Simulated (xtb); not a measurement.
The aim was a calculation of C2H (SMILES [C]#C), doublet, geometry from GFN2-xTB with GFN2-xTB with ALPB(water) (xtb 6.7.1).

xtb was given this input:
```
$ xtb mol.xyz --gfn 2 --chrg 0 --uhf 1 --alpb water --iterations 3 --json

# file mol.xyz
3

C     -0.00000000    -0.00000000    -0.46866096
C      0.00000000     0.00000000     0.72327087
H     -0.00000000    -0.00000000    -1.52765945
```

The log (banner, timings and long lists left out):

```
          :  PC potential                    false          :
          :  electronic temp.          300.0000000     K    :
          :  accuracy                    1.0000000          :
          :  -> integral cutoff          0.2500000E+02      :
          :  -> integral neglect         0.1000000E-07      :
          :  -> SCF convergence          0.1000000E-05 Eh   :
          :  -> wf. convergence          0.1000000E-03 e    :
          :  Broyden damping             0.4000000          :
          :  net charge                          0          :
          :  unpaired electrons                  1          :
          ...................................................
ERROR STOP

Error termination. Backtrace:

 iter      E             dE          RMSdq      gap      omega  full diag
   1     -4.7163860 -0.471639E+01  0.109E+01    6.16       0.0  T
   2     -4.7170814 -0.695483E-03  0.655E+00    6.24       1.0  T
   3     -4.6974209  0.196606E-01  0.271E+00    5.92       1.0  T

   *** convergence criteria cannot be satisfied within 3 iterations ***

         #    Occupation            Energy/Eh            Energy/eV
      -------------------------------------------------------------
         1        2.0000           -0.6228633             -16.9490
         2        2.0000           -0.5327177             -14.4960
         3        2.0000           -0.4393012             -11.9540
         4        2.0000           -0.4393012             -11.9540
         5        1.0000           -0.3853938             -10.4871 (HOMO)
         6                         -0.1677392              -4.5644 (LUMO)
         7                         -0.1677392              -4.5644
         8                          0.1722179               4.6863
         9                          1.2441896              33.8561
      -------------------------------------------------------------
                  HL-Gap            0.2176546 Eh            5.9227 eV
             Fermi-level           -0.3442987 Eh           -9.3688 eV

########################################################################
[ERROR] Program stopped due to fatal error
-3- Single point calculation terminated
-2- xtb_calculator_singlepoint: Electronic structure method terminated
-1- scf: Self consistent charge iterator did not converge
########################################################################

abnormal termination of xtb
```

Find the mistake and give the fix.

--iterations 3 is too few SCF cycles. The run doesn't converge: `-1- scf: Self consistent charge iterator did not converge`. Mend: leave the default.
```diff
-$ xtb mol.xyz --gfn 2 --chrg 0 --uhf 1 --alpb water --iterations 3 --json
+$ xtb mol.xyz --gfn 2 --chrg 0 --uhf 1 --alpb water --json
```
The mended run converges to -4.58039 Eh.
